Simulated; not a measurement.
Input (CCSD(T)/def2-SVPD):

Input:
```yaml
crystal:
  periodic: [false, false, false]
  atoms:
    - {symbol: Sc, position_ang: [0.00000000, 0.00000000, -0.00000000]}
    - {symbol: F, position_ang: [-1.68376152, -1.02125008, 0.09544745]}
    - {symbol: F, position_ang: [0.00850404, 1.81774207, -0.76345022]}
    - {symbol: F, position_ang: [1.67525747, -0.79649199, 0.66800276]}
basis:
  gaussian:
    orbitals: def2-SVPD
magnetization: {spin_polarized: true, initial_magnetization: 2}
correlation: {method: ccsd_t, electrons: outside_noble_gas}
output: {forces: true}
```

Output:

```
Functional definition: HF
integrals: 0.23 GiB planned
1033 factors; integrals over basis functions are off by at most 4.7e-4 eV
mean field: 0.53 GiB planned
mean field evaluation 1: about -28777.5835 eV, gradient 2.7e1 eV
mean field evaluation 2: about -28777.6377 eV, gradient 2.7e1 eV
mean field evaluation 4: about -28781.8693 eV, gradient 4.1e0 eV
mean field evaluation 8: about -28782.5022 eV, gradient 2.9e0 eV
mean field evaluation 16: about -28784.4673 eV, gradient 8.3e-3 eV
mean field evaluation 32: about -28782.5542 eV, gradient 1.1e-2 eV
mean field evaluation 64: about -28783.0353 eV, gradient 4.1e0 eV
mean field evaluation 96: about -28782.7394 eV, gradient 6.3e-2 eV
mean field evaluation 128: about -28784.4652 eV, gradient 2.8e-6 eV
mean field evaluation 160: about -28782.8433 eV, gradient 1.1e0 eV
mean field evaluation 192: about -28784.4673 eV, gradient 3.5e-3 eV
mean field evaluation 224: about -28784.4673 eV, gradient 5.5e-4 eV
mean field evaluation 256: about -28784.1512 eV, gradient 5.7e0 eV
mean field evaluation 288: about -28782.7262 eV, gradient 1.3e0 eV
mean field evaluation 320: about -28784.4649 eV, gradient 6.3e-2 eV
mean field evaluation 352: about -28784.4673 eV, gradient 9.6e-5 eV
mean field evaluation 384: about -28778.6399 eV, gradient 2.5e1 eV
mean field evaluation 416: about -28784.2342 eV, gradient 4.8e0 eV
mean field evaluation 448: about -28784.4180 eV, gradient 4.3e0 eV
mean field evaluation 480: about -28778.0144 eV, gradient 3.1e1 eV
mean field evaluation 512: about -28783.1372 eV, gradient 6.9e-2 eV
mean field evaluation 544: about -28782.9017 eV, gradient 2.8e-4 eV
mean field evaluation 576: about -28782.7598 eV, gradient 4.6e-2 eV
mean field evaluation 608: about -28779.3439 eV, gradient 2.4e1 eV
mean field evaluation 640: about -28782.1578 eV, gradient 1.3e-2 eV
mean field evaluation 672: about -28782.0657 eV, gradient 7.2e-1 eV
mean field evaluation 704: about -28781.8442 eV, gradient 1.4e-4 eV
mean field evaluation 736: about -28779.6972 eV, gradient 7.9e-4 eV
mean field evaluation 768: about -28779.2914 eV, gradient 9.3e-2 eV
mean field evaluation 800: about -28779.2369 eV, gradient 2.3e-2 eV
mean field evaluation 832: about -28776.4963 eV, gradient 2.3e1 eV
mean field evaluation 864: about -28782.8589 eV, gradient 4.0e-1 eV
mean field evaluation 896: about -28781.3618 eV, gradient 3.5e-2 eV
mean field evaluation 928: about -28779.4732 eV, gradient 3.8e-3 eV
mean field evaluation 960: about -28775.4741 eV, gradient 2.7e1 eV
mean field evaluation 992: about -28781.9213 eV, gradient 1.0e0 eV
mean field evaluation 1024: about -28782.3648 eV, gradient 2.5e-4 eV
mean field evaluation 1056: about -28782.6166 eV, gradient 1.7e-1 eV
mean field evaluation 1088: about -28781.6532 eV, gradient 2.7e-2 eV
mean field evaluation 1120: about -28781.7842 eV, gradient 2.0e0 eV
mean field evaluation 1152: about -28781.6015 eV, gradient 1.1e-1 eV
mean field evaluation 1184: about -28782.0741 eV, gradient 7.2e-2 eV
mean field evaluation 1216: about -28781.0964 eV, gradient 1.3e-3 eV
mean field evaluation 1248: about -28782.8282 eV, gradient 2.0e-2 eV
mean field evaluation 1280: about -28784.3835 eV, gradient 1.1e0 eV
mean field evaluation 1312: about -28782.2520 eV, gradient 9.4e-2 eV
mean field evaluation 1344: about -28781.6766 eV, gradient 1.3e-1 eV
mean field evaluation 1376: about -28779.0817 eV, gradient 7.9e-2 eV
mean field evaluation 1408: about -28782.5542 eV, gradient 3.4e-6 eV
mean field evaluation 1440: about -28782.2478 eV, gradient 1.2e0 eV
mean field evaluation 1472: about -28782.5909 eV, gradient 4.5e-1 eV
[...]
mean field evaluation 3520: about -28782.1895 eV, gradient 6.3e0 eV
mean field evaluation 3552: about -28772.2313 eV, gradient 3.4e1 eV
mean field evaluation 3584: about -28783.1347 eV, gradient 3.4e-1 eV
mean field evaluation 3616: about -28778.0868 eV, gradient 4.8e0 eV
mean field evaluation 3648: about -28782.1887 eV, gradient 6.5e0 eV
mean field evaluation 3680: about -28782.7581 eV, gradient 1.4e0 eV
mean field evaluation 3712: about -28782.3526 eV, gradient 2.9e-2 eV
mean field evaluation 3744: about -28778.4794 eV, gradient 5.4e0 eV
mean field evaluation 3776: about -28777.0664 eV, gradient 3.0e1 eV
mean field evaluation 3808: about -28782.6677 eV, gradient 5.5e-1 eV
mean field evaluation 3840: about -28781.7345 eV, gradient 5.5e-1 eV
mean field -28784.46734196 eV, -1057.8096640042 hartree, gradient 2.5e-6 eV, S^2 2.005048; 57 other end points of the search recorded, 0 dependent functions left out
determinant -28784.46734196 eV, -1057.8096640042 hartree, with singles and doubles -28801.11794798 eV, -1058.4215624894 hartree
determinant -28784.46520702 eV, -1057.8095855468 hartree, with singles and doubles -28801.09666041 eV, -1058.4207801856 hartree
determinant -28784.13281883 eV, -1057.7973705060 hartree, with singles and doubles -28800.63915796 eV, -1058.4039672805 hartree
determinant -28784.07731199 eV, -1057.7953306673 hartree, with singles and doubles -28800.58290307 eV, -1058.4018999516 hartree
determinant -28784.04901669 eV, -1057.7942908340 hartree, with singles and doubles -28800.70469532 eV, -1058.4063757343 hartree
determinant -28783.54356709 eV, -1057.7757159039 hartree, with singles and doubles -28800.03425323 eV, -1058.3817374418 hartree
determinant -28783.47287285 eV, -1057.7731179387 hartree, with singles and doubles -28799.93989656 eV, -1058.3782698982 hartree
determinant -28783.13777368 eV, -1057.7608032711 hartree, with singles and doubles -28801.00310101 eV, -1058.4173419409 hartree
determinant -28782.90173993 eV, -1057.7521291908 hartree, with singles and doubles -28800.85707665 eV, -1058.4119756448 hartree
determinant -28782.86297216 eV, -1057.7507045015 hartree, with singles and doubles -28799.46372022 eV, -1058.3607707403 hartree
determinant -28782.82822625 eV, -1057.7494276128 hartree, with singles and doubles -28800.78438502 eV, -1058.4093042767 hartree
determinant -28782.76034655 eV, -1057.7469330801 hartree, with singles and doubles -28800.75129431 eV, -1058.4080882155 hartree
determinant -28782.61906682 eV, -1057.7417411458 hartree, with singles and doubles -28800.35498681 eV, -1058.3935241836 hartree
determinant -28782.55422200 eV, -1057.7393581426 hartree, with singles and doubles -28800.90007400 eV, -1058.4135557683 hartree
determinant -28782.53681533 eV, -1057.7387184593 hartree, with singles and doubles -28800.50381514 eV, -1058.3989935239 hartree
determinant -28782.38054373 eV, -1057.7329755839 hartree, with singles and doubles -28800.19211597 eV, -1058.3875387906 hartree
determinant -28782.36478414 eV, -1057.7323964294 hartree, with singles and doubles -28800.17560941 eV, -1058.3869321856 hartree
determinant -28782.35278491 eV, -1057.7319554660 hartree, with singles and doubles -28800.04821054 eV, -1058.3822503636 hartree
determinant -28782.25797243 eV, -1057.7284711715 hartree, with singles and doubles -28800.68485896 eV, -1058.4056467615 hartree
determinant -28782.25485281 eV, -1057.7283565277 hartree, with singles and doubles -28800.65620208 eV, -1058.4045936404 hartree
determinant -28782.20456265 eV, -1057.7265083984 hartree, with singles and doubles -28800.04684756 eV, -1058.3822002751 hartree
determinant -28782.15778846 eV, -1057.7247894786 hartree, with singles and doubles -28799.90994011 eV, -1058.3771690189 hartree
determinant -28782.09903241 eV, -1057.7226302338 hartree, with singles and doubles -28799.93127223 eV, -1058.3779529599 hartree
determinant -28782.07422142 eV, -1057.7217184465 hartree, with singles and doubles -28799.83431593 eV, -1058.3743898816 hartree
determinant -28782.04512955 eV, -1057.7206493401 hartree, with singles and doubles -28799.87030469 eV, -1058.3757124441 hartree
determinant -28781.90486456 eV, -1057.7154946966 hartree, with singles and doubles -28800.09075290 eV, -1058.3838137663 hartree
determinant -28781.90464498 eV, -1057.7154866273 hartree, with singles and doubles -28800.09132602 eV, -1058.3838348282 hartree
determinant -28781.84421608 eV, -1057.7132659063 hartree, with singles and doubles -28799.66534188 eV, -1058.3681801997 hartree
determinant -28781.67665280 eV, -1057.7071080694 hartree, with singles and doubles -28800.12258440 eV, -1058.3849835524 hartree
determinant -28781.65336299 eV, -1057.7062521847 hartree, with singles and doubles -28799.92377723 eV, -1058.3776775238 hartree
determinant -28781.63293401 eV, -1057.7055014335 hartree, with singles and doubles -28799.88966113 eV, -1058.3764237802 hartree
determinant -28781.63245612 eV, -1057.7054838713 hartree, with singles and doubles -28799.89005815 eV, -1058.3764383704 hartree
determinant -28781.60293071 eV, -1057.7043988323 hartree, with singles and doubles -28799.85452784 eV, -1058.3751326555 hartree
determinant -28781.59326404 eV, -1057.7040435889 hartree, with singles and doubles -28799.85032938 eV, -1058.3749783649 hartree
determinant -28781.36163505 eV, -1057.6955313807 hartree, with singles and doubles -28798.35339213 eV, -1058.3199669359 hartree
determinant -28781.34221469 eV, -1057.6948176955 hartree, with singles and doubles -28799.19040248 eV, -1058.3507264987 hartree
determinant -28781.25492398 eV, -1057.6916098212 hartree, with singles and doubles -28798.21912859 eV, -1058.3150328418 hartree
determinant -28781.10221854 eV, -1057.6859979995 hartree, with singles and doubles -28799.41397384 eV, -1058.3589425947 hartree
determinant -28781.09640963 eV, -1057.6857845259 hartree, with singles and doubles -28799.42311534 eV, -1058.3592785385 hartree
determinant -28784.46734196 eV, -1057.8096640042 hartree, with singles and doubles -28801.13820984 eV, -1058.4223070991 hartree
determinant -28784.46520702 eV, -1057.8095855468 hartree, with singles and doubles -28801.10349764 eV, -1058.4210314490 hartree
determinant -28784.13281883 eV, -1057.7973705060 hartree, with singles and doubles -28800.64409994 eV, -1058.4041488950 hartree
determinant -28784.07731199 eV, -1057.7953306673 hartree, with singles and doubles -28800.59243391 eV, -1058.4022502035 hartree
determinant -28784.04901669 eV, -1057.7942908340 hartree, with singles and doubles -28800.74114493 eV, -1058.4077152328 hartree
determinant -28783.13777368 eV, -1057.7608032711 hartree, with singles and doubles -28801.01386922 eV, -1058.4177376653 hartree
determinant -28782.90173993 eV, -1057.7521291908 hartree, with singles and doubles -28800.86537944 eV, -1058.4122807668 hartree
determinant -28782.82822625 eV, -1057.7494276128 hartree, with singles and doubles -28800.79230230 eV, -1058.4095952314 hartree
determinant -28782.76034655 eV, -1057.7469330801 hartree, with singles and doubles -28800.77343217 eV, -1058.4089017668 hartree
determinant -28782.55422200 eV, -1057.7393581426 hartree, with singles and doubles -28800.90024231 eV, -1058.4135619534 hartree
determinant -28782.25797243 eV, -1057.7284711715 hartree, with singles and doubles -28800.69816305 eV, -1058.4061356777 hartree
determinant -28782.25485281 eV, -1057.7283565277 hartree, with singles and doubles -28800.66929675 eV, -1058.4050748609 hartree
12 core orbitals not correlated, not the lowest: weight in the atoms' cores, before any rotation towards them, 0.671 or more for the frozen orbitals, at most 0.280 for the correlated occupied ones
reference -28784.46734196 eV, -1057.8096640042 hartree; 13, 11 occupied and 78, 80 virtual orbitals, 1033 factors
densities: 1.27 GiB planned
second order -16.29805362 eV of doubles, -0.00000000 eV of singles
coupled cluster: 0.86 GiB planned
cycle   1  -16.67086613 eV  change    1.8e-6 eV  update   5.8e-6
cycle   2  -16.67086942 eV  change   -3.3e-6 eV  update   4.8e-6
cycle   3  -16.67087306 eV  change   -3.6e-6 eV  update   4.6e-6
cycle   4  -16.67087354 eV  change   -4.7e-7 eV  update   2.4e-6
cycle   5  -16.67087509 eV  change   -1.6e-6 eV  update   1.8e-6
cycle   6  -16.67087528 eV  change   -1.9e-7 eV  update   1.2e-6
cycle   7  -16.67087682 eV  change   -1.5e-6 eV  update   9.3e-7
cycle   8  -16.67087765 eV  change   -8.3e-7 eV  update   7.4e-7
cycle   9  -16.67087763 eV  change    1.9e-8 eV  update   5.7e-7
cycle  10  -16.67087765 eV  change   -2.1e-8 eV  update   4.6e-7
cycle  11  -16.67087753 eV  change    1.2e-7 eV  update   3.3e-7
cycle  12  -16.67087761 eV  change   -8.1e-8 eV  update   2.3e-7
cycle  13  -16.67087752 eV  change    9.0e-8 eV  update   1.7e-7
cycle  14  -16.67087753 eV  change   -9.5e-9 eV  update   1.2e-7
cycle  15  -16.67087749 eV  change    3.8e-8 eV  update   9.3e-8
cycle  16  -16.67087755 eV  change   -5.8e-8 eV  update   7.3e-8
cycle  17  -16.67087753 eV  change    1.8e-8 eV  update   5.7e-8
cycle  18  -16.67087755 eV  change   -1.8e-8 eV  update   4.4e-8
cycle  19  -16.67087753 eV  change    1.1e-8 eV  update   3.5e-8
cycle  20  -16.67087753 eV  change   8.7e-10 eV  update   2.7e-8
cycle  21  -16.67087754 eV  change   -5.1e-9 eV  update   2.3e-8
cycle  22  -16.67087753 eV  change    1.2e-8 eV  update   2.0e-8
cycle  23  -16.67087752 eV  change    3.1e-9 eV  update   1.8e-8
cycle  24  -16.67087752 eV  change  -2.6e-10 eV  update   1.6e-8
cycle  25  -16.67087752 eV  change    2.5e-9 eV  update   1.4e-8
cycle  26  -16.67087753 eV  change   -5.0e-9 eV  update   1.3e-8
coupled cluster: 1.07 GiB planned
cycle   1  -16.67087746 eV  update   7.9e-8
cycle   2  -16.67087746 eV  change    1.1e-9 eV  update   2.4e-8
cycle   3  -16.67087746 eV  change  -4.3e-10 eV  update   1.0e-8
cycle   4  -16.67087746 eV  change   -2.3e-9 eV  update   9.6e-9
cycle   5  -16.67087746 eV  change   3.9e-10 eV  update   6.8e-9
cycle   6  -16.67087746 eV  change    1.1e-9 eV  update   6.8e-9
cycle   7  -16.67087746 eV  change    3.4e-9 eV  update   5.8e-9
cycle   8  -16.67087745 eV  change    1.7e-9 eV  update   4.3e-9
cycle   9  -16.67087745 eV  change   7.5e-10 eV  update   2.9e-9
perturbative correction -0.40886247 eV, -0.0150254187 hartree
the calculation of the forces begins
densities: 1.71 GiB planned
Total energy: -28801.54708188 eV, -1058.4373328695 hartree
Atom 0 at     0.000000     0.000000    -0.000000 Å, force     4.461232     2.705866    -0.252894 eV/Å
Atom 1 at    -1.683762    -1.021250     0.095447 Å, force    -3.020647    -1.832110     0.171232 eV/Å
Atom 2 at     0.008504     1.817742    -0.763450 Å, force    -0.306101    -1.086520     0.396550 eV/Å
Atom 3 at     1.675257    -0.796492     0.668003 Å, force    -1.134484     0.212764    -0.314888 eV/Å
Dipole moment:    -1.073901    -0.651352     0.060876 e Å
```

The spin state was set by rule; other spins were not relaxed. This triplet is an excited state: the ground state of ScF3 is a closed-shell singlet. The geometry is a D3h structure from B3LYP-D3(BJ)/def2-TZVP, but the unrestricted Hartree–Fock reference breaks that symmetry and puts the hole on one fluorine, atom 1 (Mulliken charge −0.02 e, against −0.70 e on the other two). The dipole moment and the large, unequal forces belong to this broken-symmetry state.
